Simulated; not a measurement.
Values are calculated unless marked as measured or tabulated.
Correlation energies from several functionals, in hartree. Species: Cu [Ar] 3d10 4s1; Ge2+ [Ar] 3d10 4s2; Co4+ [Ar] 3d5; Be3+ 1s1; Tb4+ [Xe] 4f7. Code: a radial shooting solver on a logarithmic mesh with Libxc functionals. Model: non-relativistic Kohn-Sham, exchange-only B88, spin-polarised, spherical densities, point nucleus. Every spin shell is full or empty, so the densities are truly spherical. Functionals are evaluated on that one density, not self-consistently.

| functional | Cu | Ge2+ | Co4+ | Be3+ | Tb4+ |
|---|---|---|---|---|---|
| PW92 | -2.5412 | -2.7669 | -2.0643 | -0.037711 | -6.2270 |
| PZ | -2.5363 | -2.7634 | -2.0519 | -0.037871 | -6.2197 |
| Chachiyo | -2.5012 | -2.7265 | -2.0250 | -0.037313 | -6.1452 |
| PBE | -1.3387 | -1.4545 | -1.0425 | -0.0061884 | -3.5443 |
| PBEsol | -1.5364 | -1.6675 | -1.1998 | -0.0086529 | -3.9904 |
| LYP | -1.3676 | -1.4782 | -1.0680 | 0 | -3.2434 |
| PW91 | -1.4538 | -1.5827 | -1.1423 | -0.0080380 | -3.8244 |
| OP (B88) | -1.3164 | -1.4261 | -1.0371 | 0 | -3.1728 |
| TPSS | -1.3413 | -1.4587 | -1.0469 | 0 | -3.5455 |
| B95 | -1.5965 | -1.7607 | -1.2563 | 0 | -4.4068 |
| Tao-Mo | -1.2751 | -1.3900 | -0.98556 | 0 | -3.4500 |

Timing: 5 timed runs behind this took 0.09 to 0.35 s of wall time each (median 0.25 s), on one thread (processor not recorded).
